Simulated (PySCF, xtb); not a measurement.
Ga2(mu-H)2(F)4 (F4Ga2H2), SMILES [F][GaH][F].[F][GaH][F] (of the two monomers; the molecule is their bridged dimer), neutral, multiplicity 1.

GFN2-xTB (xtb) at its own geometry gives an orbital gap of 6.62 eV and a dipole moment of 0.07 D.

Coordinates come from a PBE0-D3(BJ)/def2-SVP optimisation. The isomer is the one that the SMILES or the coordinates give; other isomers of the formula were not compared.

**Question.** What does B3LYP/def2-TZVP run with PySCF give? (An estimate is asked for; the answer gives what the named calculation found.)

**Answer.** gap 8.96 eV (levels -10.07 and -1.12 eV), dipole 0.00 D.
